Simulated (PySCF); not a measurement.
**Which is lower?**

The two ends of one reaction step of CH5F2NSi, closed shell (PBE0-D4/def2-TZVP).

A:

```json
{"atom": "Si1", "x (Å)": "-1.2548", "y (Å)": "0.9603", "z (Å)": "1.0960"}
{"atom": "N2", "x (Å)": "0.1836", "y (Å)": "-0.4790", "z (Å)": "0.6763"}
{"atom": "C3", "x (Å)": "0.7055", "y (Å)": "-0.4644", "z (Å)": "-0.7006"}
{"atom": "H4", "x (Å)": "-0.2332", "y (Å)": "-1.3800", "z (Å)": "0.8923"}
{"atom": "F5", "x (Å)": "-2.0570", "y (Å)": "0.5072", "z (Å)": "-0.2619"}
{"atom": "F6", "x (Å)": "-0.2606", "y (Å)": "2.0943", "z (Å)": "0.4490"}
{"atom": "H7", "x (Å)": "0.9353", "y (Å)": "-0.3406", "z (Å)": "1.3458"}
{"atom": "H8", "x (Å)": "-0.1266", "y (Å)": "-0.6142", "z (Å)": "-1.3855"}
{"atom": "H9", "x (Å)": "1.1354", "y (Å)": "0.5159", "z (Å)": "-0.8944"}
{"atom": "H10", "x (Å)": "1.4592", "y (Å)": "-1.2382", "z (Å)": "-0.8565"}
```

B:

Si1  (-0.910, 0.678, 0.838)
N2  (0.376, -0.212, 0.223)
C3  (0.726, -0.371, -1.176)
H4  (-1.051, 0.435, 2.282)
F5  (-2.243, 0.298, 0.060)
F6  (-0.784, 2.248, 0.607)
H7  (1.073, -0.543, 0.870)
H8  (-0.122, -0.087, -1.801)
H9  (1.578, 0.251, -1.468)
H10  (0.962, -1.414, -1.405)
(Å)

Computed with PySCF 2.14 with density fitting (its default auxiliary sets; JK sets also for MP2 and CCSD(T)) (basis: def2-TZVPP); correlated methods freeze the cores. B3LYP uses VWN-RPA correlation.

Question: Which structure is lower at CCSD(T), and by how much? (An estimate is asked for; the value comes from the calculation.)

Answer: The calculation gives: B, by 31.67 kcal/mol (electronic energy, against the other). By their contacts, A is CH₅F₂NSi ([CH3][NH2][Si]([F])[F]) and B is CH₅F₂NSi ([CH3][NH][SiH]([F])[F]).

All methods give the same order:

```
   method  E(B) − E(A) (kcal/mol)
    SPW92                  -26.87
   PBE-D4                  -26.50
r2SCAN-D4                  -32.64
  PBE0-D4                  -30.45
 B3LYP-D4                  -29.83
 BHLYP-D4                  -33.85
  wB97M-V                  -28.85
       HF                  -38.88
      MP2                  -34.38
     CCSD                  -32.66
  CCSD(T)                  -31.67
```

The T1 diagnostic stays at or below 0.012.

Labels in which every atom is bracketed show which atoms are joined, not bond orders.

For scale, one of the runs: CCSD(T)/def2-TZVPP, 236 basis functions, launched by `OMP_NUM_THREADS=4 python run.py`. Time: 31 min of wall clock on 4 CPU threads of an Intel Xeon; the host was shared. Peak host memory: 5.2 GiB.
